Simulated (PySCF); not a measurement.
Al(F)(Cl)2(OH2) (AlCl₂FH₂O), SMILES O.[F][Al]([Cl])[Cl] (of its parts, which are bonded in the computed structure), neutral, multiplicity 1. Geometry optimised at ωB97X-D3(BJ)/def2-SVP.

The numbers are results of ωB97X-D3(BJ)/def2-SVP (PySCF), not measurements.

Harmonic wavenumbers (cm⁻¹): 121, 135, 160, 200, 229, 247, 424, 482, 509, 620, 689, 873, 1600, 3784, 3874. Rotational constants (GHz): 2.569, 1.690, 1.390; symmetry number 1.

### Question
Work out the zero-point energy and the ideal-gas rigid-rotor harmonic-oscillator thermochemistry at 298.15 K and 1 atm.

### Answer
ZPE = ½ Σ hcν = ½ × 13946 cm⁻¹ = 19.94 kcal/mol. H − E(el) = 25.21 kcal/mol. Entropy in cal/(mol K): translation 40.61, rotation 28.37, vibration 17.41, total 86.39. G − E(el) = -0.54 kcal/mol. Cp = 25.46 cal/(mol K). Modes under 150 cm⁻¹ make the vibrational entropy uncertain.
